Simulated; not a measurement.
The numbers below are computed, except where a source is named.
All-electron atom: Ra3+ in [Xe] 4f14 5d9 6s2 6p6 (not the ground configuration). Level of theory: Dirac Kohn-Sham, AM05, spin-unpolarised, spherical densities, point nucleus; open shells are shared between the two j in proportion to 2j + 1 (a radial shooting solver on a logarithmic mesh with Libxc functionals).

Normalised radial functions P(r) = r R(r) (large component), r in bohr:

| r | 5d3/2 | 5f7/2 |
|---|---|---|
| 0.001033 | 0.0001 | 0.0000 |
| 0.001389 | 0.0001 | 0.0000 |
| 0.001867 | 0.0002 | 0.0000 |
| 0.002511 | 0.0004 | 0.0000 |
| 0.003376 | 0.0008 | 0.0000 |
| 0.004538 | 0.0016 | 0.0000 |
| 0.006102 | 0.0032 | 0.0000 |
| 0.008203 | 0.0065 | 0.0000 |
| 0.01103 | 0.0132 | 0.0001 |
| 0.01471 | 0.0258 | 0.0003 |
| 0.01978 | 0.0503 | 0.0008 |
| 0.02659 | 0.0942 | 0.0022 |
| 0.03575 | 0.1662 | 0.0059 |
| 0.04806 | 0.2688 | 0.0149 |
| 0.06462 | 0.3830 | 0.0353 |
| 0.08688 | 0.4478 | 0.0762 |
| 0.1168 | 0.3621 | 0.1465 |
| 0.157 | 0.0529 | 0.2430 |
| 0.2111 | -0.3885 | 0.3329 |
| 0.2839 | -0.6430 | 0.3487 |
| 0.3817 | -0.3853 | 0.2230 |
| 0.5131 | 0.3286 | -0.0522 |
| 0.6899 | 1.0044 | -0.3963 |
| 0.9276 | 1.1644 | -0.6746 |
| 1.247 | 0.8241 | -0.7862 |
| 1.677 | 0.3782 | -0.7262 |
| 2.254 | 0.1084 | -0.5482 |
| 3.031 | 0.0174 | -0.3279 |
| 4.075 | 0.0013 | -0.1463 |
| 5.478 | 0.0000 | -0.0439 |

5d3/2: eigenvalue -102.03 eV, 2 radial nodes at r = 0.163, 0.453 bohr, <r> = 0.966 bohr, 90 % of the charge inside 1.41 bohr. 5f7/2 (empty): eigenvalue -20.711 eV, 1 radial node at r = 0.489 bohr, <r> = 1.74 bohr, 90 % of the charge inside 2.79 bohr.

The run behind this took 0.17 s of wall time on one thread (processor not recorded).
